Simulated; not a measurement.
Dispersion coefficients C6 (hartree bohr^6) between ground-configuration atoms and ions, from the Casimir-Polder integral (3/pi) of alpha_A(iw) alpha_B(iw). Calculated with a radial shooting solver on a logarithmic mesh with Libxc functionals: non-relativistic Kohn-Sham, LB94 model potential, spin-unpolarised, spherical densities, point nucleus. Response by self-consistent Sternheimer equations with the Hartree and adiabatic LDA kernel. For heavy and open-shell atoms this level of theory can miss by tens of per cent.

\begin{tabular}{lrrrrrr}
C6 & Cl+ & Eu+ & Lr & Pm & Ge & Mo3+ \\ \hline
Cl+ & 42.12 &  &  &  &  &  \\
Eu+ & 132.3 & 570.6 &  &  &  &  \\
Lr & 278.7 & 1302 & 3023 &  &  &  \\
Pm & 257.7 & 1235 & 2881 & 2754 &  &  \\
Ge & 104.1 & 399.3 & 891.1 & 834.3 & 296.5 &  \\
Mo3+ & 31.36 & 92.00 & 187.5 & 172.7 & 72.54 & 24.78 \\
\end{tabular}

Static polarisabilities (bohr^3): Cl+ ([Ne] 3s2 3p4) 8.859, Eu+ ([Xe] 4f7 6s1) 69.07, Lr ([Rn] 5f14 7s2 7p1) 173.6, Pm ([Xe] 4f5 6s2) 175.1, Ge ([Ar] 3d10 4s2 4p2) 36.76, Mo3+ ([Kr] 4d3) 5.501. The combination rule 2 Ca Cb / ((alpha_b/alpha_a) Ca + (alpha_a/alpha_b) Cb) gives 393.1 for Eu+-Ge, against 399.3 from the integral.

Time and hardware: 6 timed runs behind this took 0.22 to 1.2 s of wall time each (median 0.6 s), on one thread (processor not recorded).
